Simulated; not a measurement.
Reaction (formal exchange of groups at a Ge–C bond): `[CH3][GeH]([CH3])[CH3]` + `O/C=C\Cl` → `[CH3][GeH2][CH3]` + `C/C(O)=C/Cl`

Gas-phase electronic energies from the program, PBE0-D4/def2-TZVP geometries. CCSD(T)/CBS adds triple-zeta CCSD(T) − MP2 to the extrapolated MP2 energy (def2 sets, frozen cores). Double bonds are as drawn, so ΔE can hold a change between cis and trans. DFT in def2-TZVPP. B3LYP here is the variant with VWN-RPA as its local correlation; programs differ in this. HSE06 is defined as in plane-wave codes. For Ge outer-core shells are correlated without core-valence functions, which leaves a few kJ/mol of doubt a bond. Scalar relativity is left out up to krypton. One conformer a species, not always the lowest.

```
             level  ΔE (kJ/mol)  difference from CCSD(T)/CBS
       LDA (SPW92)         -4.5                        -13.0
            PBE-D4          5.3                         -3.2
         revPBE-D4          5.0                         -3.5
           BLYP-D4          7.0                         -1.5
            B97M-V         -1.1                         -9.6
          B3LYP-D4          6.0                         -2.5
        r2SCANh-D4          4.7                         -3.8
        r2SCAN0-D4          4.3                         -4.2
          HSE06-D4          4.6                         -3.9
          BHLYP-D4          4.9                         -3.6
      CAM-B3LYP-D4          3.5                         -5.0
           ωB97X-V          4.6                         -3.9
           ωB97M-V          6.4                         -2.1
            B2PLYP          7.0                         -1.5
          PBE-QIDH          5.6                         -2.9
               PBE          4.7                         -3.8
            revPBE          7.4                         -1.1
            r2SCAN          4.6                         -3.9
              PBE0          3.8                         -4.7
           r2SCANh          4.4                         -4.1
           r2SCAN0          4.0                         -4.5
             HSE06          3.9                         -4.6
             BHLYP          3.3                         -5.2
         CAM-B3LYP          2.7                         -5.8
RPA@PBE/def2-TZVPP          9.5                          1.0
       HF/def2-SVP         -4.5                        -13.0
      MP2/def2-SVP         -4.0                        -12.5
     CCSD/def2-SVP         -5.1                        -13.6
  CCSD(T)/def2-SVP         -5.6                        -14.1
     HF/def2-TZVPP          2.4                         -6.1
    MP2/def2-TZVPP         10.9                          2.4
SCS-MP2/def2-TZVPP          9.7                          1.2
   CCSD/def2-TZVPP          9.4                          0.9
CCSD(T)/def2-TZVPP          9.7                          1.2
     HF/def2-QZVPP          1.7                         -6.8
    MP2/def2-QZVPP         10.0                          1.5
SCS-MP2/def2-QZVPP          8.8                          0.3
      HF/CBS(def2)          1.6                         -6.9
     MP2/CBS(def2)          9.7                          1.2
    CCSD/CBS(def2)          8.2                         -0.3
       CCSD(T)/CBS          8.5                            0
```

Largest T1 diagnostic among the species: 0.012.

In def2-TZVPP, CCSD(T) changes the Hartree–Fock value by +7.3 kJ/mol (the triples alone add +0.3 kJ/mol) and MP2 changes it by +8.5 kJ/mol. From BLYP to BHLYP (50 % exact exchange), in def2-TZVPP and without D4, ΔE moves by −3.3 kJ/mol. Leaving LDA and LC-ωPBE aside and taking each functional with its dispersion term where it has one, the values spread over 8.0 kJ/mol, from B97M-V to BLYP-D4. LDA lies −9.2 kJ/mol from PBE without D4.

CCSD(T)/CBS has its own doubt, a few kJ/mol and more with outer-core shells, so smaller differences from it don't rank the levels.

Wall-clock times of runs on species here (7 to 14 atoms): revPBE-D4/def2-TZVPP single point (4 runs), 1.6 to 3.5 s each; BHLYP-D4/def2-TZVPP single point (4 runs), 1.7 to 6 s each; B3LYP-D4/def2-TZVPP single point (4 runs), 2.9 to 9 s each; wB97X-V/def2-TZVPP single point (4 runs), 3.7 to 13 s each; MP2/def2-QZVPP single point (3 runs), 14 to 22 s each; PBE0-D4/def2-TZVP vibrational analysis (4 runs), 75 s to 4.2 min each. They ran on 2 to 4 threads of various Arm Neoverse and Intel Xeon processors (where recorded). Some hosts were shared, so the times are rough. The program was a development build.
